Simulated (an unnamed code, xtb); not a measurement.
One start relaxed at several levels (xtb for GFN2-xTB, else the unnamed code in def2-TZVP; the unnamed code runs unrestricted): AlCl2, start shape: bent 120.

```xyz
3

Al    -0.2384    -0.5053    -0.5319
Cl     0.0134     1.7271    -1.0874
Cl     0.2250    -1.2218     1.6193
```
Charge 0, spin multiplicity 2.

Bonds are judged by distance (1.2 times the sum of covalent radii, 1.32 for bridging hydrogen, 1.5 where pieces are held stiffly; atoms across a flat four-ring of two O, N, S or halogen bridges, and doubly bridged s-block atoms, are not joined).

The multiplicity alone is fixed; the levels may sit in different spatial states.

```tsv
level	first stationary point	lowering from it (kcal/mol)	final structure	point group	Al–Cl bonds (Å)	lowest mode (cm⁻¹)	rough cost (core-s, shared machine)
GFN2-xTB	minimum	0.0	same bonds, bent, 129°	C2v	2.050	93	-
PBE	minimum	0.0	same bonds, bent, 120°	C2v	2.121	137	30
B3LYP (VWN5)	minimum	0.0	same bonds, bent, 120°	C2v	[?]	[?]	40
```

Problem. Estimate the withheld B3LYP (VWN5) entries.

Solution. 
- B3LYP (VWN5), Al–Cl bonds (Å): 2.116
- B3LYP (VWN5), lowest mode (cm⁻¹): 143

GFN2-xTB: This xTB method has no spin polarisation; the multiplicity only sets the occupations.
PBE, B3LYP (VWN5): At the end point <S²> = 0.75.
